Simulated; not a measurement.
Results of a calculation; reference values are marked as such.
Valence configurations of Rn2+. Level of theory: Dirac Kohn-Sham, LDA (Slater exchange, Perdew-Wang correlation), spin-unpolarised, spherical densities, finite nucleus; open shells fill j = l - 1/2 first; Fermi nuclear charge, rms radius 5.6915 fm (a radial shooting solver on a logarithmic mesh with Libxc functionals). Energies are relative to [Hg] 6p4; eigenvalues in eV.

valence                     E (eV)  e(4f5/2)  e(4f7/2)  e(5d3/2)  e(5d5/2)  e(6p1/2)
[Hg] 6p4                     0.000   -239.47   -232.42   -68.061   -63.595   -28.136
[Xe] 4f14 5d10 6s1.5 6p4.5   8.324   -240.49   -233.45   -68.986   -64.509   -28.633
[Xe] 4f14 5d10 6s1 6p5      16.737   -241.50   -234.46   -69.897   -65.408   -29.121
[Xe] 4f14 5d10 6p6          33.823   -243.49   -236.44   -71.681   -67.169   -30.066
[Xe] 4f14 5d9 6s2 6p5       41.752   -246.81   -239.75   -73.479   -68.860   -30.048
[Xe] 4f13.5 5d10 6s2 6p4.5  106.98   -250.95   -243.82   -72.019   -67.368   -29.237
[Xe] 4f13.5 5d9.5 6s2 6p5   128.85   -254.66   -247.52   -74.749   -70.021   -30.191
[Xe] 4f13.5 5d9.5 6s1 6p6   146.67   -256.64   -249.50   -76.526   -71.775   -31.133
[Xe] 4f13.5 5d8.5 6s2 6p6   175.45   -262.09   -254.94   -80.161   -75.280   -32.056
[Xe] 4f13 5d10 6s2 6p5      219.26   -262.58   -255.35   -76.018   -71.181   -30.330

NIST lists [Hg] 6p4 as the ground configuration; this level of theory agrees among the configurations tried. The energies are those of spherical spin-averaged densities, not of single terms.

Run times: 10 timed runs behind this needed 0.1 to 0.11 s of wall time each (median 0.11 s), on one thread (processor not recorded).
